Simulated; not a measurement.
Results at the PBE0-D4/def2-TZVP geometry: HOMO–LUMO gap (ωB97M-V/def2-TZVPP) 11.54 eV; LUMO energy (B3LYP/def2-TZVPP) 0.05 eV; HOMO energy (B3LYP/def2-TZVPP) -7.03 eV.

Each molecule was computed in one conformer, which needn't be the lowest.

**Question.** Which molecule gave them?
A. `[CH2]1[O][AlH][GeH2]1`
B. `COC[SiH2]F`
C. `C[SiH2]C(O)F`
D. `C[SiH](O)CF`

**Answer.** B. The others give `[CH2]1[O][AlH][GeH2]1`: 9.21, -1.64, -6.84; `C[SiH2]C(O)F`: 12.69, 0.28, -8.06; `C[SiH](O)CF`: 12.50, 0.14, -7.94.

B3LYP here is the variant with VWN-RPA as its local correlation; programs differ in this.

Wall time of a run on species here: PBE0-D4/def2-TZVP vibrational analysis, 2.9 min. It ran on 4 threads of Intel Xeon Platinum 8259CL. Shared host; development build.
